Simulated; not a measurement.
`N[Si](N)(F)CF` → C• + 2 F• + 6 H• + 2 N• + Si•  (atomization)

Program: an electronic-structure code. Geometries: PBE0-D4/def2-TZVP. ΔE: electronic, gas phase. CBS: MP2 limit from def2 TZ/QZ plus the TZ coupled-cluster correction, frozen cores. This one scheme is used for every species, atoms too. Functionals use def2-TZVPP. Open shells (•) are unrestricted, without spin–orbit coupling. Spin–orbit coupling would lower the free atoms: a little for C, F, Si. Each species was taken in one conformer, which may not be the lowest.

Problem. What is ΔE at CCSD(T)/CBS? (Best estimate.)

Solution. Computed: +4565.2 kJ/mol.

Problem. What do these levels give: r2SCANh-D4, r2SCAN0-D4, r2SCANh, r2SCAN0, CAM-B3LYP, MP2/def2-SVP? (Estimate.)

Solution. The program gave: r2SCANh-D4 4504.6, r2SCAN0-D4 4451.8, r2SCANh 4498.0, r2SCAN0 4444.7, CAM-B3LYP 4575.5, MP2/def2-SVP 4264.4 kJ/mol.

Problem. What do rigid-rotor, harmonic-oscillator terms from PBE0-D4/def2-TZVP frequencies (298.15 K, 1 bar) make of the CCSD(T)/CBS value? (An estimate is asked.)

Solution. The program gave: ΔZPE = -226.4 kJ/mol, ΔH = +4388.0 kJ/mol, ΔS = 1269 J/(mol·K), ΔG = +4009.6 kJ/mol. Open shells count their whole term as degenerate.

Largest T1 diagnostic among the species: 0.012.

In def2-TZVPP, CCSD(T) changes the Hartree–Fock value by +1225.8 kJ/mol (the triples alone add +68.8 kJ/mol) and MP2 changes it by +1323.1 kJ/mol; breaking electron pairs costs correlation energy, which Hartree–Fock lacks. From PBE to PBE0 (25 % exact exchange), in def2-TZVPP and without D4, ΔE moves by −104.5 kJ/mol: exact exchange takes away binding that semilocal exchange gives to molecules.

For atomizations the MP2-based limit and the directly extrapolated one differ by several kJ/mol either way, and by 10 to 25 for some Ge, Se and Sn compounds, so smaller differences from it don't rank the levels.

Wall times of runs on species here (12 atoms): r2SCANh-D4/def2-TZVPP single point, 10 s; r2SCAN0-D4/def2-TZVPP single point, 11 s; PBE0-D4/def2-TZVPP single point, 14 s; PBE0-D4/def2-TZVP relaxation, 2.9 min; PBE0-D4/def2-TZVP vibrational analysis, 5.9 min; CCSD(T)/def2-TZVPP single point, 8.4 min. They ran on 4 threads of Arm Neoverse N1 or Intel Xeon at 2.5 GHz. The hosts were shared, so the times are rough. The program was a development build.
